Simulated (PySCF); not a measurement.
How methods differ on the ionisation energy of U(64+)

U(64+) [Ar] 3d10 → U(65+) [Ar] 3d9 [3d3/2^4 3d5/2^5, M_J = 5/2], as a difference of total energies. Calculation: PySCF 2.14, in an even-tempered Gaussian basis (15 s from 21 bohr⁻², ratio 2.8; 13 p from 28 bohr⁻², ratio 2.8; 8 d from 28 bohr⁻², ratio 2.8; 3 f from 100 bohr⁻², ratio 3); the two-component X2C-1e Hamiltonian. Correlated levels: [Ne] frozen; the 72 highest virtual spinors dropped. "Screened" scales the spin-orbit matrix elements by Boettger's factors to mimic the two-electron term; Breit and QED terms are absent.

```
                    method  ionisation energy (eV)
           GHF (spin-free)                  7473.9
          GMP2 (spin-free)                  7475.2
 GHF (screened spin-orbit)                  7396.0
GMP2 (screened spin-orbit)                  7397.4
```

Breit and QED terms and the two-electron picture change are absent.

The spin-free rows lack the spin-orbit shift.

For comparison: 7393 ± 24 eV (theoretical estimate listed by NIST; NIST Atomic Spectra Database, ionization energies).
